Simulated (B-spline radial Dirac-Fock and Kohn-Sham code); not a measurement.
# X-ray scattering factor of Se²⁺

System: the Se²⁺ ion, configuration 1s2 2s2 2p6 3s2 3p6 3d10 4s2 4p2, inside a Watson sphere of charge -2 and radius 2.2 Å (a model of the Madelung potential; inside it an electron's potential energy is raised by 13.1 eV).

Calculated with an atomic code on a B-spline grid, using relativistic Hartree-Fock (Dirac-Fock) wave functions, averaged over the configuration. f₀ is the Fourier transform of the spherical electron density, S the Waller-Hartree incoherent function, and s = sin θ/λ.

| s (Å⁻¹) | f₀ | S |
| --- | --- | --- |
| 0 | 32.000 | 0.000 |
| 0.05 | 31.564 | 0.537 |
| 0.1 | 30.375 | 1.883 |
| 0.15 | 28.719 | 3.519 |
| 0.2 | 26.892 | 5.091 |
| 0.25 | 25.092 | 6.493 |
| 0.3 | 23.406 | 7.755 |
| 0.35 | 21.843 | 8.930 |
| 0.4 | 20.382 | 10.050 |
| 0.45 | 19.001 | 11.128 |
| 0.5 | 17.687 | 12.160 |
| 0.6 | 15.258 | 14.078 |
| 0.7 | 13.134 | 15.797 |
| 0.8 | 11.354 | 17.336 |
| 0.9 | 9.923 | 18.712 |
| 1 | 8.807 | 19.934 |
| 1.1 | 7.952 | 21.010 |
| 1.2 | 7.299 | 21.949 |
| 1.4 | 6.395 | 23.483 |
| 1.6 | 5.775 | 24.674 |
| 1.8 | 5.261 | 25.635 |
| 2 | 4.781 | 26.438 |
| 2.5 | 3.656 | 27.961 |
| 3 | 2.743 | 28.977 |
| 3.5 | 2.107 | 29.646 |
| 4 | 1.702 | 30.101 |
| 5 | 1.292 | 30.687 |
| 6 | 1.092 | 31.076 |

f₀ starts at the number of electrons, 32, and has fallen to half at s ≈ 0.57 Å⁻¹. The sum of ⟨r²⟩ over the electrons is 24.27 bohr².
